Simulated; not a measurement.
Consider the substitution at a C–C bond: `O=CC1([SiH3])O[SiH2]1` + `N=C[SiH3]` → `O=C/N=C\[SiH3]` + `[SiH3]C1O[SiH2]1`.

Isolated molecules relaxed with PBE0-D4/def2-TZVP; ΔE leaves out vibrations. CBS: MP2 limit from def2 TZ/QZ plus the TZ coupled-cluster correction, frozen cores. Functionals use def2-TZVPP. Each species was taken in one conformer, which may not be the lowest.

`O=CC1([SiH3])O[SiH2]1`:

Cartesian coordinates in Å:
```
O 0.698 0.895 2.199
C -0.006 0.065 1.682
C -0.047 -0.180 0.230
Si 1.509 0.221 -0.757
O -0.752 -1.438 -0.135
Si -1.688 -0.151 -0.582
H -0.680 -0.590 2.277
H 2.661 -0.557 -0.239
H 1.791 1.673 -0.688
H 1.235 -0.167 -2.165
H -2.921 0.071 0.199
H -1.799 0.160 -2.020
```

`N=C[SiH3]`:

```xyz
8

N    -0.831    0.433    1.433
C    -0.578    0.502    0.191
Si    0.769   -0.594   -0.551
H    -1.579    1.078    1.700
H    -1.123    1.187   -0.478
H     1.800    0.271   -1.186
H     0.169   -1.442   -1.617
H     1.372   -1.435    0.508
```

`O=C/N=C\[SiH3]`:

Cartesian coordinates in Å:
```
O -0.688 -0.531 1.925
C -1.409 -0.598 0.964
N -1.018 -1.095 -0.273
C 0.006 -0.637 -0.867
Si 1.108 0.819 -0.318
H -2.481 -0.340 1.001
H 0.283 -1.157 -1.790
H 1.620 1.443 -1.566
H 2.252 0.290 0.462
H 0.327 1.808 0.461
```

`[SiH3]C1O[SiH2]1`:

Cartesian coordinates in Å:
```
Si -0.889 0.204 1.261
C 0.646 0.107 0.206
O 0.696 1.119 -0.893
Si 0.630 -0.412 -1.528
H -0.896 -0.951 2.199
H -0.934 1.466 2.047
H -2.089 0.139 0.385
H 1.600 0.042 0.732
H -0.618 -0.809 -2.212
H 1.853 -0.905 -2.197
```

Problem. Is it downhill or uphill in electronic energy at CCSD(T)/CBS, and by how much? (An estimate is asked.)

Solution. The program gave: Uphill: ΔE = +0.06 eV.

Problem. What do these levels give: r2SCAN-D4, PBE0-D4, ωB97X-V, MP2/def2-TZVPP, MP2/def2-QZVPP, CCSD/CBS(def2)? (An estimate is asked.)

Solution. The program gave: r2SCAN-D4 0.01, PBE0-D4 0.03, ωB97X-V 0.02, MP2/def2-TZVPP 0.07, MP2/def2-QZVPP 0.06, CCSD/CBS(def2) 0.07 eV.

Largest T1 diagnostic among the species: 0.017.

Wall-clock times of runs on species here (8 to 12 atoms): PBE0-D4/def2-TZVPP single point (4 runs), 1.4 to 5.5 s each; r2SCAN-D4/def2-TZVPP single point (4 runs), 2 to 8 s each; wB97X-V/def2-TZVPP single point (4 runs), 3.3 to 14 s each; PBE0-D4/def2-TZVP relaxation (4 runs), 18 to 76 s each; CCSD(T)/def2-TZVPP single point (4 runs), 20 s to 7.3 min each; PBE0-D4/def2-TZVP vibrational analysis (3 runs), 52 s to 2.2 min each. They ran on 2 to 4 threads of various AMD EPYC and Arm Neoverse processors (where recorded). Some hosts were shared, so the times are rough. The program was a development build.
